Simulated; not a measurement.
**One reagent, a row of partners**

Four-centre ligand exchange: C₂H₆AlF ([CH3][Al]([CH3])[F]) meets different reagents, and the same bond of it breaks. Each row is one chosen step, not always the lowest open to these reactants.

Gas-phase electronic energies, without zero-point energy, by CCSD(T) at an estimated basis limit (MP2 extrapolated from triple and quadruple zeta, plus CCSD(T) − MP2 in triple zeta); the program, def2-TZVPP and QZVPP, frozen cores, on PBE0-D4/def2-TZVP structures. Extrapolation: Hartree–Fock as exp(−7.88 √X), correlation as X^−2.97. All energies, in kJ/mol, count from the separated reactants, without counterpoise correction; the start and end structures are the complexes reached by relaxing down from the saddle, and deeper ones may exist. Brackets give SMILES, or, where every atom is bracketed, only which atoms are joined. Steps whose reference was doubtful or whose search ended elsewhere are left out.

| reactants | products | broken | formed | start structure | saddle | end structure |
| --- | --- | --- | --- | --- | --- | --- |
| C₂H₆AlF ([CH3][Al]([CH3])[F]) + HF | CH₃AlF₂ ([CH3][Al]([F])[F]) + CH₄ | Al–C, F–H | Al–F, C–H | -50.5 | -17.9 | -206.8 |
| C₂H₆AlF ([CH3][Al]([CH3])[F]) + HBr | CH₃AlBrF ([CH3][Al]([F])[Br]) + CH₄ | Al–C, Br–H | Al–Br, C–H | -30.4 | 9.6 | -184.8 |
| C₂H₆AlF ([CH3][Al]([CH3])[F]) + HCl | CH₃AlClF ([CH3][Al]([F])[Cl]) + CH₄ | Al–C, Cl–H | Al–Cl, C–H | -30.1 | ? | -184.5 |
| C₂H₆AlF ([CH3][Al]([CH3])[F]) + H₂O | CH₄AlFO ([CH3][Al]([OH])[F]) + CH₄ | Al–C, H–O | Al–O, C–H | -86.7 | -5.9 | -155.9 |
| C₂H₆AlF ([CH3][Al]([CH3])[F]) + H₂S | CH₄AlFS ([CH3][Al]([F])[SH]) + CH₄ | Al–C, H–S | Al–S, C–H | -49.4 | 31.3 | -132.1 |

Task: What is the height of the saddle for C₂H₆AlF ([CH3][Al]([CH3])[F]) + HCl? (To be estimated.)

Result: The calculation gives: 11.1 kJ/mol relative to the separated reactants, between the members at 9.6 and 31.3; above its start structure the barrier is 11.1 − (-30.1) ≈ 41.2 kJ/mol.

The T1 diagnostic stays at or below 0.012. The filled d shells of Br are correlated in sets not built for that, so values that involve them are less sure.

For scale, one of the runs: CCSD(T)/def2-TZVPP, 289 basis functions, launched by `dft run in.yaml --threads 8 --pin off --events-out ev --progress --plain --max-ram 19148MiB`. Time: 2.1 min of wall clock on 8 CPU threads of an Arm Neoverse V2; the host was shared. Peak host memory: 8.8 GiB.
